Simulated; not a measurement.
Ionisation ladder of astatine, from At I to At XI. Each ion is in the ground configuration listed by NIST, and IE = E(next ion) - E(this ion). Calculated with a radial shooting solver on a logarithmic mesh with Libxc functionals: scalar-relativistic Kohn-Sham, PBEsol, spin-polarised, spherical densities, finite nucleus; open shells are filled with parallel spins first (spin-orbit coupling, left out, can overturn this in heavy ions); Fermi nuclear charge, rms radius 5.5391 fm.

| species | configuration | E (hartree) | IE, Delta-SCF (eV) | -e(HOMO) (eV) | HOMO | IE, NIST (eV) | kind | error (eV) |
|---|---|---|---|---|---|---|---|---|
| At I | [Hg] 6p5 | -22854.0182 | 9.991 | 6.388 | 6p down | 9.318 | exp. | +0.674 |
| At II | [Hg] 6p4 | -22853.6510 | 17.626 | 13.725 | 6p down | 17.88 | semi-emp. | -0.254 |
| At III | [Hg] 6p3 | -22853.0032 | 28.563 | 24.059 | 6p up | 26.58 | semi-emp. | +1.983 |
| At IV | [Hg] 6p2 | -22851.9536 | 37.854 | 33.168 | 6p up | 39.650 | semi-emp. | -1.796 |
| At V | [Hg] 6p1 | -22850.5625 | 47.392 | 42.620 | 6p up | 50.390 | semi-emp. | -2.998 |
| At VI | [Hg] | -22848.8209 | 74.827 | 68.997 | 6s | 72 | theory | +2.827 |
| At VII | [Xe] 4f14 5d10 6s1 | -22846.0710 | 88.087 | 82.070 | 6s up | 85 | theory | +2.987 |
| At VIII | [Xe] 4f14 5d10 | -22842.8339 | 132.76 | 123.24 | 5d | 130 | theory | +2.7 |
| At IX | [Xe] 4f14 5d9 | -22837.9549 | 152.30 | 142.51 | 5d down | 149 | theory | +3.3 |
| At X | [Xe] 4f14 5d8 | -22832.3581 | 172.33 | 162.31 | 5d down | 169 | theory | +3.3 |
| At XI | [Xe] 4f14 5d7 | -22826.0249 | 192.81 | 182.59 | 5d down | 192 | theory | +0.7 |

Reference values: NIST Atomic Spectra Database (exp. = measured, semi-emp. = semi-empirical, theory = theoretical value adopted there). Errors are taken from the NIST values before rounding. The ionisation energy per charge of the ion left behind rises most, in proportion, at At VIII ([Xe] 4f14 5d10), from 12.584 to 16.596 eV. Against the entries that are not theoretical the mean signed error is +0.6 % and the largest +7.5 %. Open shells are spherical and high-spin; term and fine-structure splittings are not resolved. Spin-orbit splitting is averaged out at the scalar-relativistic level.

Timing: 12 timed runs behind this needed 0.27 to 3.6 s of wall time each (median 0.3 s), on one thread (processor not recorded).
